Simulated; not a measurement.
All-electron atom: Fm12+ in [Hg] 5f6 6p2 (the NIST ground configuration).

Method: Dirac Kohn-Sham, LB94 model potential, spin-unpolarised, spherical densities, finite nucleus; open shells fill j = l - 1/2 first; Fermi nuclear charge, rms radius 5.89 fm (estimated from 0.836 A^(1/3) + 0.57 fm); computed with a radial shooting solver on a logarithmic mesh with Libxc functionals.

Energy parts (hartree):
kinetic: 44977.7644
electron-nucleus: -91420.0132
Hartree: 12153.8258
(The LB94 potential has no energy functional, so no total or exchange-correlation energy is given.)

Orbitals (lengths in bohr, moments of r in powers of bohr):
| orbital | occ. | eigenvalue (hartree) | <r^2> | small-component weight |
|---|---|---|---|---|
| 1s1/2 | 2 | -5247.207 | 0.0002046 | 1.55e-01 |
| 2s1/2 | 2 | -1020.029 | 0.002967 | 3.73e-02 |
| 2p1/2 | 2 | -989.0841 | 0.001995 | 3.76e-02 |
| 2p3/2 | 4 | -772.7152 | 0.003149 | 3.06e-02 |
| 3s1/2 | 2 | -270.5801 | 0.01928 | 1.29e-02 |
| 3p1/2 | 2 | -255.8879 | 0.01711 | 1.30e-02 |
| 3p3/2 | 4 | -204.9973 | 0.02311 | 1.09e-02 |
| 3d3/2 | 4 | -181.5571 | 0.01715 | 1.08e-02 |
| 3d5/2 | 6 | -171.7735 | 0.01873 | 1.03e-02 |
| 4s1/2 | 2 | -78.23260 | 0.08809 | 4.84e-03 |
| 4p1/2 | 2 | -71.35160 | 0.08669 | 4.76e-03 |
| 4p3/2 | 4 | -57.58869 | 0.1122 | 3.95e-03 |
| 4d3/2 | 4 | -46.60412 | 0.1091 | 3.74e-03 |
| 4d5/2 | 6 | -44.15500 | 0.1168 | 3.56e-03 |
| 4f5/2 | 6 | -29.71322 | 0.1052 | 3.23e-03 |
| 4f7/2 | 8 | -29.02809 | 0.1087 | 3.15e-03 |
| 5s1/2 | 2 | -24.18376 | 0.3544 | 1.73e-03 |
| 5p1/2 | 2 | -21.31310 | 0.3755 | 1.63e-03 |
| 5p3/2 | 4 | -17.62535 | 0.4845 | 1.32e-03 |
| 5d3/2 | 4 | -13.35859 | 0.5696 | 1.12e-03 |
| 5d5/2 | 6 | -12.79779 | 0.6094 | 1.05e-03 |
| 5f5/2 | 6 | -7.92076 | 0.8954 | 7.14e-04 |
| 5f7/2 | 0 | -7.81451 | 0.9228 | 6.94e-04 |
| 6s1/2 | 2 | -9.52877 | 1.393 | 5.48e-04 |
| 6p1/2 | 2 | -8.49086 | 1.562 | 4.95e-04 |
| 6p3/2 | 0 | -7.55580 | 1.943 | 4.14e-04 |
| 6d3/2 | 0 | -6.08068 | 2.492 | 3.37e-04 |
| 6d5/2 | 0 | -5.94051 | 2.616 | 3.25e-04 |
| 7s1/2 | 0 | -5.20347 | 4.201 | 2.46e-04 |

The highest occupied level is 5f5/2 at -215.53 eV. The density falls to 0.001 e/bohr^3 at r = 2.36 bohr. For comparison, the ionisation energy in NIST's Atomic Spectra Database is 237 eV (theoretical). In exact Kohn-Sham theory the highest level is minus the ionisation energy, but local and semilocal functionals leave it too shallow, through self-interaction and a potential that decays too fast; potentials with the right tail come closer.

Beside tabulated values, note that spin-unpolarised runs miss the spin-polarisation part of the exchange energy of open shells.

Timing: the calculation behind this took 0.18 s on one thread (processor not recorded).
